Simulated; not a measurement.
(H2In-mu-OEt)2 (C4H14In2O2): single points at one geometry.

```yaml
crystal:
  periodic: [false, false, false]
  atoms:
    - {symbol: In, position_ang: [-1.266242, -1.130985, -0.573702]}
    - {symbol: H, position_ang: [-1.094011, -2.678762, -1.317167]}
    - {symbol: H, position_ang: [-2.583784, -0.088304, -0.133277]}
    - {symbol: O, position_ang: [0.273293, 0.161756, -1.483047]}
    - {symbol: C, position_ang: [-0.102871, 1.389804, -2.099077]}
    - {symbol: C, position_ang: [1.074724, 2.018987, -2.830416]}
    - {symbol: In, position_ang: [1.783159, 0.169940, 0.124544]}
    - {symbol: H, position_ang: [3.019404, -0.941215, -0.338227]}
    - {symbol: H, position_ang: [1.716241, 1.735915, 0.872801]}
    - {symbol: O, position_ang: [0.201381, -1.042200, 1.069055]}
    - {symbol: C, position_ang: [-0.232195, -0.760784, 2.395029]}
    - {symbol: C, position_ang: [-1.169790, -1.845899, 2.907310]}
    - {symbol: H, position_ang: [-0.925439, 1.191419, -2.825581]}
    - {symbol: H, position_ang: [-0.512177, 2.110246, -1.348563]}
    - {symbol: H, position_ang: [1.895737, 2.268521, -2.123459]}
    - {symbol: H, position_ang: [0.775139, 2.960450, -3.332581]}
    - {symbol: H, position_ang: [1.477763, 1.325911, -3.594581]}
    - {symbol: H, position_ang: [0.660099, -0.700337, 3.061712]}
    - {symbol: H, position_ang: [-0.737269, 0.235506, 2.453713]}
    - {symbol: H, position_ang: [-1.485849, -1.641390, 3.950209]}
    - {symbol: H, position_ang: [-2.091434, -1.901167, 2.287659]}
    - {symbol: H, position_ang: [-0.675889, -2.837415, 2.877635]}
basis:
  gaussian: {orbitals: def2-TZVP, initial_orbitals: start.molden}
hamiltonian: {xc: {name: BLYP}, dispersion: d4}
scf: {omitted_lower_state_checks: [starts]}
output: {orbitals: {seedname: orbitals}}
```

The file start.molden holds the orbitals of an earlier run on this structure, at another level or in another basis.

```sh
$ dft run in.yaml --threads 2 --pin off --events-out ev --progress --plain --max-ram 32768MiB --backend cuda --devices 0, --max-vram 18GiB
```

Output, abridged:

```
Functional definition: BLYP
  name "BLYP"
  cite "Becke, Phys. Rev. A 38, 3098 (1988) doi:10.1103/PhysRevA.38.3098"
  cite "Lee, Yang & Parr, Phys. Rev. B 37, 785 (1988) doi:10.1103/PhysRevB.37.785"
  parameter beta = 0.0042
  parameter a = 0.04918
  parameter b = 0.132
  parameter c = 0.2533
  parameter d = 0.349
  exchange = b88_x(beta = beta)
  correlation = lyp_c(a = a, b = b, c = c, d = d)
these checks for a lower state are left out or cut short: starts
2414 factors; their error is unknown
mean field evaluation 1: about -18816.1262 eV, gradient 1.9e1 eV
mean field evaluation 2: about -18816.6077 eV, gradient 4.5e-1 eV
mean field evaluation 4: about -18816.5488 eV, gradient 1.9e-3 eV
mean field -18816.54878090 eV, -691.4954133832 hartree, gradient 2.3e-5 eV, S^2 0.000000; 0 other end points of the search recorded, 0 dependent functions left out
reference -18816.54938261 eV, -691.4954354958 hartree; 48, 48 occupied and 322, 322 virtual orbitals, 2414 factors
Total energy: -18817.78939224 eV, -691.5410050090 hartree
Checks for a lower state left out: starts
```

Run time 4.9 s (2 threads of AMD EPYC 7R13 on a shared host and a share (18 GiB) of an NVIDIA H100 80GB HBM3), peak host memory 0.89 GiB.

As the first input, with `correlation: {method: ccsd_t}` and without the key `hamiltonian` (abridged; 50 s):

```
Functional definition: HF
mean field -18719.15270914 eV, -687.9161737634 hartree, gradient 2.9e-6 eV, S^2 0.000000
14 core orbitals not correlated: weight in the atoms' cores, before any rotation towards them, 1.000 or more for the frozen orbitals, at most 0.000 for the correlated occupied ones
second order -47.54902427 eV of doubles, -0.00000000 eV of singles
cycle   1  -47.63234579 eV  change   -8.3e-2 eV  update   1.7e-1
cycle   2  -48.93451417 eV  change    -1.3e0 eV  update   5.3e-2
cycle   3  -49.22328508 eV  change   -2.9e-1 eV  update   2.9e-2
cycle   4  -49.20788620 eV  change    1.5e-2 eV  update   7.5e-3
cycle   5  -49.20046317 eV  change    7.4e-3 eV  update   3.2e-3
cycle   6  -49.20094407 eV  change   -4.8e-4 eV  update   9.8e-4
cycle   7  -49.20060794 eV  change    3.4e-4 eV  update   4.5e-4
cycle   8  -49.20047787 eV  change    1.3e-4 eV  update   1.3e-4
cycle   9  -49.20056614 eV  change   -8.8e-5 eV  update   5.5e-5
cycle  10  -49.20058856 eV  change   -2.2e-5 eV  update   2.3e-5
perturbative correction -1.76267992 eV, -0.0647772921 hartree
Total energy: -18770.11597761 eV, -689.7890393356 hartree
Checks for a lower state left out: starts
```

The first input with `hamiltonian: {xc: pbe0, dispersion: d4}`, `output: {forces: true, orbitals: {seedname: orbitals}}` (abridged; 6.5 s):

```
Functional definition: PBE0
mean field -18812.66635586 eV, -691.3527368945 hartree, gradient 1.8e-5 eV, S^2 0.000000
Total energy: -18813.17591547 eV, -691.3714628648 hartree
Atom 0 force     0.373263     0.190031     0.094622 eV/Å
Atom 1 force    -0.034024     0.223560     0.107333 eV/Å
Atom 2 force     0.199244    -0.159368    -0.065624 eV/Å
Atom 3 force    -0.116355     0.217783     0.249245 eV/Å
Atom 4 force    -0.252223     0.037445    -0.001979 eV/Å
Atom 5 force     0.220314     0.047987    -0.064386 eV/Å
Atom 6 force    -0.400103    -0.143657    -0.068356 eV/Å
Atom 7 force    -0.170048     0.167732     0.064907 eV/Å
Atom 8 force     0.010792    -0.235126    -0.116231 eV/Å
Atom 9 force    -0.157862     0.286587    -0.015986 eV/Å
Atom 10 force     0.119507     0.202113     0.140066 eV/Å
Atom 11 force    -0.147374    -0.187666     0.003789 eV/Å
Atom 12 force     0.415221     0.080630     0.343489 eV/Å
Atom 13 force     0.233095    -0.387315    -0.327960 eV/Å
Atom 14 force    -0.401413    -0.113661    -0.323884 eV/Å
Atom 15 force     0.101730    -0.427457     0.236228 eV/Å
Atom 16 force    -0.198393     0.303281     0.357355 eV/Å
Atom 17 force    -0.430708    -0.050110    -0.337817 eV/Å
Atom 18 force     0.244739    -0.510405    -0.093279 eV/Å
Atom 19 force     0.167799    -0.064132    -0.482730 eV/Å
Atom 20 force     0.438856     0.043759     0.295443 eV/Å
Atom 21 force    -0.216059     0.477988     0.005754 eV/Å
Dipole moment:    -0.115704     0.217264     0.101559 e Å
Checks for a lower state left out: starts
```

First input, but with `hamiltonian: {xc: hse06, dispersion: d4}` (abridged; 6 s):

```
Functional definition: HSE06
mean field -18812.10474939 eV, -691.3320982375 hartree, gradient 2.6e-5 eV, S^2 0.000000
Total energy: -18812.58583311 eV, -691.3497777382 hartree
Checks for a lower state left out: starts
```

First input, but with `hamiltonian: {xc: pbe, dispersion: d4}`, `output: {forces: true, orbitals: {seedname: orbitals}}` (abridged; 6.5 s):

```
Functional definition: PBE
mean field -18811.86590248 eV, -691.3233207756 hartree, gradient 1.2e-5 eV, S^2 0.000000
Total energy: -18812.45469778 eV, -691.3449586037 hartree
Atom 0 force     0.049813     0.061837     0.029161 eV/Å
Atom 1 force     0.004988     0.099316     0.045499 eV/Å
Atom 2 force     0.091631    -0.060110    -0.025513 eV/Å
Atom 3 force     0.040114    -0.149344     0.129944 eV/Å
Atom 4 force    -0.297176     0.275093    -0.089455 eV/Å
Atom 5 force     0.216578     0.057491    -0.074108 eV/Å
Atom 6 force    -0.086405     0.002948     0.005589 eV/Å
Atom 7 force    -0.085947     0.059233     0.021260 eV/Å
Atom 8 force    -0.006115    -0.099917    -0.049419 eV/Å
Atom 9 force     0.042532    -0.011336    -0.209438 eV/Å
Atom 10 force     0.008895     0.256102     0.362157 eV/Å
Atom 11 force    -0.148888    -0.187760     0.018685 eV/Å
Atom 12 force     0.211919     0.033077     0.174669 eV/Å
Atom 13 force     0.118125    -0.189107    -0.155707 eV/Å
Atom 14 force    -0.218879    -0.058269    -0.171955 eV/Å
Atom 15 force     0.042982    -0.214561     0.119449 eV/Å
Atom 16 force    -0.101495     0.155944     0.181889 eV/Å
Atom 17 force    -0.214796    -0.027929    -0.179294 eV/Å
Atom 18 force     0.118230    -0.255616    -0.051958 eV/Å
Atom 19 force     0.091657    -0.026342    -0.247507 eV/Å
Atom 20 force     0.235930     0.028133     0.161284 eV/Å
Atom 21 force    -0.113693     0.251119     0.004770 eV/Å
Dipole moment:    -0.107775     0.202511     0.094547 e Å
Checks for a lower state left out: starts
```

As the first input, with `hamiltonian: {xc: r2scan, dispersion: d4}` (abridged; 4.7 s):

```
Functional definition: r2SCAN
mean field -18821.86953985 eV, -691.6909476682 hartree, gradient 1.0e-5 eV, S^2 0.000000
Total energy: -18822.02661238 eV, -691.6967199771 hartree
Checks for a lower state left out: starts
```

First input, but with `hamiltonian: {xc: {name: B2PLYP}}` and without the key `output` (abridged; 8.5 s):

```
Functional definition: B2PLYP
mean field -18788.13247747 eV, -690.4511334936 hartree, gradient 1.1e-6 eV, S^2 0.000000
14 core orbitals not correlated: weight in the atoms' cores, before any rotation towards them, 1.000 or more for the frozen orbitals, at most 0.000 for the correlated occupied ones
second order -57.67799584 eV of doubles, -0.00000000 eV of singles
Total energy: -18803.70581798 eV, -691.0234432013 hartree
Checks for a lower state left out: starts
```

Geometry: PBE-D4/def2-SVP.

In the def2 sets In takes a core potential; there is no spin–orbit coupling. HSE06 is defined as in plane-wave codes, on full-range PBE exchange. Correlated methods freeze 14 core orbitals; core or outer-core shells of In are correlated, in sets that lack core-valence functions.
